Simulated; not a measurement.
Values are calculated unless marked as measured or tabulated.
The radon ion Rn44+, configuration [Kr] 4d6.

Level of theory: scalar-relativistic Kohn-Sham, BLYP, spin-polarised, spherical densities, finite nucleus; open shells are filled with parallel spins first (spin-orbit coupling, left out, can overturn this in heavy ions); Fermi nuclear charge, rms radius 5.6915 fm (a radial shooting solver on a logarithmic mesh with Libxc functionals).

Energy parts (hartree):
part                       energy
total                 -22280.5631
kinetic                25713.0196
electron-nucleus      -52557.7475
Hartree                 4901.1314
exchange-correlation    -336.9665

Orbitals (lengths in bohr, moments of r in powers of bohr):
1s up: occ. 1; eigenvalue (hartree) -3697.733; <1/r> 109.2
1s down: occ. 1; eigenvalue (hartree) -3697.730; <1/r> 109.2
2s up: occ. 1; eigenvalue (hartree) -735.5146; <1/r> 25.71
2s down: occ. 1; eigenvalue (hartree) -735.3187; <1/r> 25.71
2p up: occ. 3; eigenvalue (hartree) -635.4839; <1/r> 22.18
2p down: occ. 3; eigenvalue (hartree) -635.3189; <1/r> 22.19
3s up: occ. 1; eigenvalue (hartree) -235.9553; <1/r> 9.604
3s down: occ. 1; eigenvalue (hartree) -235.8575; <1/r> 9.606
3p up: occ. 3; eigenvalue (hartree) -207.5375; <1/r> 8.601
3p down: occ. 3; eigenvalue (hartree) -207.4288; <1/r> 8.603
3d up: occ. 5; eigenvalue (hartree) -180.8111; <1/r> 8.033
3d down: occ. 5; eigenvalue (hartree) -180.6475; <1/r> 8.032
4s up: occ. 1; eigenvalue (hartree) -104.8509; <1/r> 4.537
4s down: occ. 1; eigenvalue (hartree) -104.3871; <1/r> 4.536
4p up: occ. 3; eigenvalue (hartree) -94.55049; <1/r> 4.144
4p down: occ. 3; eigenvalue (hartree) -94.09459; <1/r> 4.140
4d up: occ. 5; eigenvalue (hartree) -84.01861; <1/r> 3.861
4d down: occ. 1; eigenvalue (hartree) -83.56173; <1/r> 3.859
5s up: occ. 0; eigenvalue (hartree) -58.69231; <1/r> 2.552
5s down: occ. 0; eigenvalue (hartree) -58.48649; <1/r> 2.541
5p up: occ. 0; eigenvalue (hartree) -54.15987; <1/r> 2.366
5p down: occ. 0; eigenvalue (hartree) -53.98039; <1/r> 2.355

The highest occupied level is 4d down at -2273.8 eV. The spin density at the nucleus is -74.80 e/bohr^3 (1s -8.30, 2s -74.56, 3s -4.34, 4s 12.41). Summed over all electrons, <r^2> = 2.400 bohr^2, which gives a Langevin (diamagnetic) susceptibility term of -1.9 x 10^-6 cm^3/mol. The density falls to 0.001 e/bohr^3 at r = 0.95 bohr. Spin moment in Bohr magnetons: 4.

The run behind this needed 0.19 s of wall time on one thread (processor not recorded).
